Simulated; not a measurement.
Reactions of C₃H₆AlCl (`CC(Cl)=[CH][AlH2]`).

Computed with an electronic-structure code on PBE0-D4/def2-TZVP structures; ΔE is electronic, products minus reactants. CCSD(T)/CBS adds triple-zeta CCSD(T) − MP2 to the extrapolated MP2 energy (def2 sets, frozen cores). This one scheme is used for every species. Double bonds are as drawn, so ΔE can hold a change between cis and trans. Functionals use def2-TZVPP. For Br, Ge outer-core shells are correlated without core-valence functions, which leaves a few kJ/mol of doubt a bond. Scalar relativity is left out up to krypton. One conformer a species, not always the lowest.

| reaction | B2PLYP (kcal/mol) | CCSD(T)/CBS(def2) (kcal/mol) |
| --- | --- | --- |
| `C/C(Cl)=[CH]\[AlH2]` + `CCBr` → `[AlH2][CH2]CBr` + `C=C(C)Cl` | 6.6 | 6.4 |
| `C/C(Cl)=[CH]\[AlH2]` + `FCCF` → `F[CH2][AlH2]` + `C/C(Cl)=C/CF` | 11.5 | 11.5 |
| `C/C(Cl)=[CH]\[AlH2]` + `[CH3][Ge]([NH2])([OH])[Cl]` → `C[O][Ge]([CH3])([NH2])[Cl]` + `[AlH2]/[CH]=C/Cl` | 16.4 | 17.5 |
| `C/C(Cl)=[CH]\[AlH2]` + `[OH][AlH2]` → `[AlH2][O][AlH2]` + `C=C(C)Cl` | -36.1 | -34.9 |
| `C/C(Cl)=[CH]\[AlH2]` + HCl → `[AlH3]` + `C/C(Cl)=C\Cl` | 19.7 | 20.3 |
| `C/C(Cl)=[CH]\[AlH2]` → `C=C[CH2][AlH][Cl]` | -47.8 | -49.0 |
| `C/C(Cl)=[CH]\[AlH2]` + HCl → `[AlH2][Cl]` + `C=C(C)Cl` | -36.8 | -36.3 |
| `C/C(Cl)=[CH]\[AlH2]` + H₂O → `C/C(Cl)=C\O` + `[AlH3]` | 22.2 | 24.4 |
| `C/C(Cl)=[CH]\[AlH2]` + HBr → `C/C(Br)=[CH]\[AlH2]` + HCl | -0.9 | -1.2 |
| `C/C(Cl)=[CH]\[AlH2]` + H₂ → `[AlH2]/[CH]=C/Cl` + CH₄ | -14.2 | -12.3 |

Largest T1 diagnostic: 0.013, for `[AlH2][O][AlH2]`.

Wall-clock times of runs on species here (2 to 14 atoms): PBE0-D4/def2-TZVPP single point (23 runs), 0.05 to 13 s each on 2 to 4 threads, plus one NVIDIA H100 GPU for one of the runs; PBE0-D4/def2-TZVP vibrational analysis (17 runs), 0.15 s to 5.8 min each on 2 to 4 threads. They ran on various AMD EPYC, Arm Neoverse and Intel Xeon processors (where recorded). Some hosts and some GPUs were shared, so the times are rough. The program was a development build.
